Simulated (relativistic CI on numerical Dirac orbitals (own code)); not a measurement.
## One change at a time: Fl¹⁰⁸⁺

Base calculation: Dirac-Coulomb-Breit CI, KLI orbitals optimised for each configuration, a model potential for QED, unscaled Slater integrals.

CI space (outside the closed core 1s2): 2s²2p², 2s2p³, 2p⁴, 2s²2p3s, 2s²2p3p, 2s²2p3d, 2p³3s, 2s2p²3s, 2p³3p, 2p³3d, 2s²2p4s, 2s2p²3p, 2s²2p4p, 2s²3s², 2s²2p4d, 2s²2p4f. Levels of other configurations are missing.

Variants: (1) QED terms removed. Shifts of the energy above 2s²2p² ³P0, in eV, for the lowest level and the first level of each name with at least 55 % of one term (blank where a level changes its place among those of its configuration and J or its character, or is not in the variant):

```csv
Level,Base,Δ(1)
2s²2p² ³P0,0.0,0.0
2s²2p² ³P1,12433.1,+13.6
2s²2p² ¹D2,12440.5,+13.6
2s²2p² ³P2,25026.1,+28.7
2s²2p² ¹S0,25150.9,+28.8
2s2p³ ³D°3,25429.7,+98.7
2s2p³ ³P°0,25600.9,+98.9
2s2p³ ¹D°2,25631.9,+98.9
2p⁴ ³P2,26206.9,+169.2
2p⁴ ¹S0,26333.3,+169.2
2s²2p3s ³P°0,32225.5,+9.1
2s²2p3s ³P°1,32226.3,+8.8
2s²2p3p ³D1,32359.7,+30.4
2s²2p3p ³P0,32494.5,+31.4
2s2p²3s ³P0,32842.2,+77.9
2s²2p3d ³F°2,36192.2,+39.4
2p⁴ ³P1,38749.1,+184.5
2p⁴ ¹D2,38756.8,+184.5
2s²2p4s ³P°1,42961.5,+27.3
2s²2p4s ³P°0,42962.4,+27.2
2s²2p4p ³D1,43015.0,+36.0
2s²2p4p ³P0,43063.8,+35.8
```

At this charge energies of transitions that change n are usually good to better than 1 %, and those within a shell (Δn = 0) to a few per cent.

Ionisation energy from the two ground configurations alone: base 55252.2 eV; QED terms removed 55293.8 eV.

LS names give the leading component of a level, which can be under half, so a name can repeat, a term be missing and a line seem to break the LS rules.

Time and hardware: of two timed runs behind this, the shorter took 0.21 s of wall time and the longer 0.58 s, on one thread (processor not recorded).
